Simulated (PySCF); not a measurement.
**At²⁺: excitation energy**

At²⁺ [Xe] 4f14 5d10 6s2 6p3 (4S) → At²⁺ [Xe] 4f14 5d10 6s2 6p2 6d1 (high-spin determinant), as a difference of total energies. Calculation: PySCF 2.14, in aug-cc-pVTZ-DK3 (9s8p6d3f, 84 functions); scalar relativity by spin-free X2C-1e. Correlated levels: valence: [Xe] 4f14 5d10 frozen. The calculations carry no spin-orbit coupling.

```csv
method,excitation energy (eV)
UHF,14.350
LDA,13.627
PBE,13.463
PBE0,13.793
MP2 (valence),14.160
SCS-MP2 (valence),14.173
```

Problem. How much does correlation contribute at MP2 (valence)?

Solution. 14.160 − (14.350) = -0.190 eV, measured against UHF.

Spin-orbit coupling is strong in these open shells (close to jj coupling). The scalar numbers leave it out and a first-order estimate fails, so it can dominate the gap to the real levels.

The promoted electron is Rydberg-like, and one or two diffuse shells describe it only roughly, which tends to raise the upper state.

One determinant can mix LS terms or lose the atom's symmetry, so its energy needn't be that of a pure term.
